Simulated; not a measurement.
Values are calculated unless marked as measured or tabulated.
Sg II, configuration [Rn] 5f14 6d3 7s2.

Code: a radial shooting solver on a logarithmic mesh with Libxc functionals. Model: Dirac Kohn-Sham, PBE, spin-unpolarised, spherical densities, finite nucleus; open shells are shared between the two j in proportion to 2j + 1; Fermi nuclear charge, rms radius 5.97 fm (estimated from 0.836 A^(1/3) + 0.57 fm).

Energy parts (eV):
part                       energy
total                 -1108735.99
kinetic                1495462.65
electron-nucleus      -2989086.87
Hartree                 401991.84
exchange-correlation    -17103.61

Orbitals (lengths in bohr, moments of r in powers of bohr):
| orbital | occ. | eigenvalue (eV) | <r> | small-component weight |
|---|---|---|---|---|
| 1s1/2 | 2 | -165125.2 | 0.01088 | 1.79e-01 |
| 2s1/2 | 2 | -32680.48 | 0.04470 | 4.35e-02 |
| 2p1/2 | 2 | -31749.65 | 0.03523 | 4.40e-02 |
| 2p3/2 | 4 | -23778.95 | 0.04757 | 3.45e-02 |
| 3s1/2 | 2 | -8617.311 | 0.1176 | 1.52e-02 |
| 3p1/2 | 2 | -8171.885 | 0.1093 | 1.53e-02 |
| 3p3/2 | 4 | -6269.256 | 0.1313 | 1.25e-02 |
| 3d3/2 | 4 | -5571.007 | 0.1122 | 1.24e-02 |
| 3d5/2 | 6 | -5224.153 | 0.1184 | 1.17e-02 |
| 4s1/2 | 2 | -2382.750 | 0.2528 | 5.83e-03 |
| 4p1/2 | 2 | -2169.590 | 0.2488 | 5.74e-03 |
| 4p3/2 | 4 | -1639.835 | 0.2898 | 4.66e-03 |
| 4d3/2 | 4 | -1306.100 | 0.2820 | 4.44e-03 |
| 4d5/2 | 6 | -1215.797 | 0.2933 | 4.20e-03 |
| 4f5/2 | 6 | -776.4357 | 0.2738 | 3.85e-03 |
| 4f7/2 | 8 | -750.5245 | 0.2791 | 3.76e-03 |
| 5s1/2 | 2 | -583.9659 | 0.5067 | 2.12e-03 |
| 5p1/2 | 2 | -492.1517 | 0.5181 | 2.01e-03 |
| 5p3/2 | 4 | -347.8122 | 0.6018 | 1.58e-03 |
| 5d3/2 | 4 | -213.8168 | 0.6470 | 1.35e-03 |
| 5d5/2 | 6 | -192.8436 | 0.6740 | 1.26e-03 |
| 5f5/2 | 6 | -40.4722 | 0.8521 | 8.01e-04 |
| 5f7/2 | 8 | -36.7703 | 0.8760 | 7.64e-04 |
| 6s1/2 | 2 | -98.9915 | 1.083 | 5.55e-04 |
| 6p1/2 | 2 | -69.2085 | 1.181 | 4.65e-04 |
| 6p3/2 | 4 | -44.0190 | 1.438 | 3.12e-04 |
| 6d3/2 | 1.2 | -12.8282 | 2.075 | 1.45e-04 |
| 6d5/2 | 1.8 | -11.2325 | 2.229 | 1.24e-04 |
| 7s1/2 | 2 | -14.1859 | 2.796 | 7.99e-05 |

The highest occupied level is 6d5/2 at -11.232 eV. For comparison, the ionisation energy in NIST's Atomic Spectra Database is 17.1 eV (semi-empirical). In exact Kohn-Sham theory the highest level is minus the ionisation energy, but local and semilocal functionals leave it too shallow, through self-interaction and a potential that decays too fast; potentials with the right tail come closer. The density falls to 0.001 e/bohr^3 at r = 4.46 bohr. The electron density at the nucleus is 2.053e+07 e/bohr^3.

Beside tabulated values, note that spin-unpolarised runs miss the spin-polarisation part of the exchange energy of open shells.

Time and hardware: the run behind this took 0.18 s of wall time on one thread (processor not recorded).
